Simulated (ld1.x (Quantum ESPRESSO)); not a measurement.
LDA (PZ) ultrasoft dataset for gadolinium (Gd), scalar-relativistic all-electron reference.

Input for ld1.x (Quantum ESPRESSO) 7.5:

```
&input
   title='Gd', zed=64., rel=1, dft='PZ', iswitch=3,
   config='[Xe] 4f7 5d1.5 6s1.5 6p0',
   nld=4, rlderiv=4.00, eminld=-6.0, emaxld=5.0, deld=0.02
 /
 &inputp
   pseudotype=3, tm=.true., lloc=-1, rcloc=1.85,
   nlcc=.false.,
   which_augfun='PSQ', rmatch_augfun=0.90,
   file_pseudopw='Gd.UPF', file_wfcaegen='ae.wfc', file_wfcncgen='nc.wfc', file_beta='beta', file_chi='chi', file_wfcusgen='us.wfc'
 /
8
5S  1  0   2.00   0.00  2.05  2.40  0.0
6S  2  0   1.50   0.00  2.05  2.40  0.0
5P  2  1   6.00   0.00  2.10  2.70  0.0
6P  3  1   0.00   0.00  2.10  2.70  0.0
5D  3  2   1.50   0.00  3.45  3.70  0.0
5D  3  2   0.00   3.20  3.45  3.70  0.0
4F  4  3   7.00   0.00  0.85  0.90  0.0
4F  4  3   0.00   3.30  0.85  0.90  0.0
 &test
   configts(1)='4f7 5s2 5p6 5d1.5 6s1.5 6p0'
 /
```

Command:

```bash
ld1.x < Gd.in > Gd.out
```

Resulting log (shortened: banner, matrices, multipoles, cross overlaps and the repeated all-electron block are left out):

```
[... start of the log left out ...]
     s(3S/3S) =  1.000000  <r> =   0.2447  <r2> =    0.0684  r(max) =   0.2239
     s(3P/3P) =  1.000000  <r> =   0.2432  <r2> =    0.0685  r(max) =   0.2212
     s(4S/4S) =  1.000000  <r> =   0.5531  <r2> =    0.3454  r(max) =   0.5174
     s(4P/4P) =  1.000000  <r> =   0.5855  <r2> =    0.3900  r(max) =   0.5372
     s(3D/3D) =  1.000000  <r> =   0.2213  <r2> =    0.0575  r(max) =   0.1811
     s(5S/5S) =  1.000000  <r> =   1.3326  <r2> =    1.9996  r(max) =   1.1956
     s(5P/5P) =  1.000000  <r> =   1.5665  <r2> =    2.7937  r(max) =   1.3547
     s(4D/4D) =  1.000000  <r> =   0.6362  <r2> =    0.4697  r(max) =   0.5577
     s(4F/4F) =  1.000000  <r> =   0.8674  <r2> =    0.9958  r(max) =   0.5647
     s(5D/5D) =  1.000000  <r> =   2.9449  <r2> =   10.8389  r(max) =   1.9959
     s(6S/6S) =  1.000000  <r> =   4.0183  <r2> =   18.3898  r(max) =   3.3741
     s(6P/6P) =  1.000000  <r> =   5.7111  <r2> =   37.6461  r(max) =   4.6698

     ------------------------ End of All-electron run ------------------------

     --------------------- Generating US pseudopotential ---------------------

      Generating local potential from pseudized AE potential:
      Matching radius rcloc =   1.8500

      Local pseudo, rcloc= 1.852 Estimated cut-off energy=     7.29 Ry
      Wfc-us  5S rcutus= 2.378  Estimated cut-off energy=    10.02 Ry
      Wfc-us  6S rcutus= 2.378  Estimated cut-off energy=    20.40 Ry
      Wfc-us  5P rcutus= 2.694  Estimated cut-off energy=    11.93 Ry
      Wfc-us  6P rcutus= 2.694  Estimated cut-off energy=    22.31 Ry
      Wfc-us  5D rcutus= 3.729  Estimated cut-off energy=     8.34 Ry
      Wfc-us  5D rcutus= 3.729  Estimated cut-off energy=    12.17 Ry
      Wfc-us  4F rcutus= 0.897  Estimated cut-off energy=   194.04 Ry
      Wfc-us  4F rcutus= 0.897  Estimated cut-off energy=   224.52 Ry

 %%%%%%%%%%%%%%%%%%%%%%%%%%%%%%%%%%%%%%%%%%%%%%%%%%%%%%%%%%%%%%%%%%%%%%%%%%%%%%
     Error in routine find_q (1):
     problem finding q
 %%%%%%%%%%%%%%%%%%%%%%%%%%%%%%%%%%%%%%%%%%%%%%%%%%%%%%%%%%%%%%%%%%%%%%%%%%%%%%

     stopping ...
```

The run stopped because no Bessel wave vectors were found that match the logarithmic derivative at the chosen radius.

The run took about 0.29 s on one core of a shared server CPU.
